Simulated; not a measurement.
C$_{2}$H$_{6}$GeOSi (`C#C[O][GeH2][SiH3]`). Charge 0, multiplicity 1. The geometry is a stationary point of PBE0-D4/def2-TZVP. It is one conformer, not always the lowest.

```xyz
11

C    -2.213   -0.929    0.720
C    -1.668   -0.712   -0.331
O    -1.078   -0.476   -1.446
Ge    0.623    0.227   -1.365
Si    1.158    0.521    0.941
H    -2.727   -1.134    1.626
H     1.479   -0.803   -2.118
H     0.519    1.518   -2.193
H     0.209    1.469    1.570
H     1.170   -0.787    1.636
H     2.528    1.105    0.960
```

Q: What is the dipole moment at ωB97M-V/def2-TZVPP? (Estimate.)

A: The calculation gave: 2.66 D, with components (2.43, 1.02, 0.35) D in this frame, pointing from negative to positive charge.

Q: And with PBE, r2SCAN, B3LYP? (Estimate.)

A: The calculation gave: PBE 2.54 D, r2SCAN 2.62 D, B3LYP 2.62 D.

Q: Give the Mulliken charges with ωB97M-V, PBE, r2SCAN in def2-TZVPP. (An estimate is asked.)

A: Computed: 
```json
{"atom": "C1", "ωB97M-V": "-0.31", "PBE": "-0.26", "r2SCAN": "-0.37"}
{"atom": "C2", "ωB97M-V": "0.09", "PBE": "0.01", "r2SCAN": "0.16"}
{"atom": "O3", "ωB97M-V": "-0.39", "PBE": "-0.30", "r2SCAN": "-0.39"}
{"atom": "Ge4", "ωB97M-V": "0.25", "PBE": "0.33", "r2SCAN": "0.34"}
{"atom": "Si5", "ωB97M-V": "0.04", "PBE": "0.06", "r2SCAN": "0.14"}
{"atom": "H6", "ωB97M-V": "0.24", "PBE": "0.21", "r2SCAN": "0.24"}
{"atom": "H7", "ωB97M-V": "0.03", "PBE": "0.00", "r2SCAN": "0.00"}
{"atom": "H8", "ωB97M-V": "0.03", "PBE": "0.00", "r2SCAN": "0.00"}
{"atom": "H9", "ωB97M-V": "0.02", "PBE": "-0.01", "r2SCAN": "-0.03"}
{"atom": "H10", "ωB97M-V": "0.02", "PBE": "-0.01", "r2SCAN": "-0.03"}
{"atom": "H11", "ωB97M-V": "-0.01", "PBE": "-0.04", "r2SCAN": "-0.05"}
```

B3LYP here is the variant with VWN-RPA as its local correlation; programs differ in this.

Wall-clock times of runs on this molecule (11 atoms): PBE0-D4/def2-TZVPP single point, 4.6 s; B97M-V/def2-TZVPP single point, 12 s; wB97M-V/def2-TZVPP single point, 16 s; PBE0-D4/def2-TZVP relaxation, 33 s; PBE0-D4/def2-TZVP vibrational analysis, 4 min. They ran on 4 threads of Arm Neoverse V1 (where recorded). Some hosts were shared, and the program was a development build.
